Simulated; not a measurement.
The numbers below are computed, except where a source is named.
Trend from Mn4+ to Bh4+: ionisation energy by Delta-SCF between NIST ground configurations, and size. Level of theory: scalar-relativistic Kohn-Sham, PBE, spin-polarised, spherical densities, finite nucleus; open shells are filled with parallel spins first (spin-orbit coupling, left out, can overturn this in heavy ions); Fermi nuclear charge, rms radius of each element as measured or else 0.836 A^(1/3) + 0.57 fm (a radial shooting solver on a logarithmic mesh with Libxc functionals).

species  configuration  configuration of the ion  IE (eV)  NIST (eV)       kind  outermost  <r> outermost (bohr)  r at 0.001 e/bohr^3 (bohr)
Mn4+          [Ar] 3d3                  [Ar] 3d2   72.837       72.4  semi-emp.         3d                 0.961                        2.52
Tc4+          [Kr] 4d3                  [Kr] 4d2   57.622         57     theory         4d                  1.43                        3.02
Re4+     [Xe] 4f14 5d3             [Xe] 4f14 5d2   53.629         52     theory         5d                  1.59                        3.17
Bh4+     [Rn] 5f14 6d3             [Rn] 5f14 6d2   49.125       49.0  semi-emp.         6d                  1.81                        3.40

Reference values: NIST Atomic Spectra Database (exp. = measured, semi-emp. = semi-empirical, theory = theoretical value adopted there). Open shells are spherical and high-spin; term and fine-structure splittings are not resolved. Spin-orbit splitting is averaged out at the scalar-relativistic level.

Timing: 8 timed runs behind this took 0.17 to 0.47 s of wall time each (median 0.29 s), on one thread (processor not recorded).
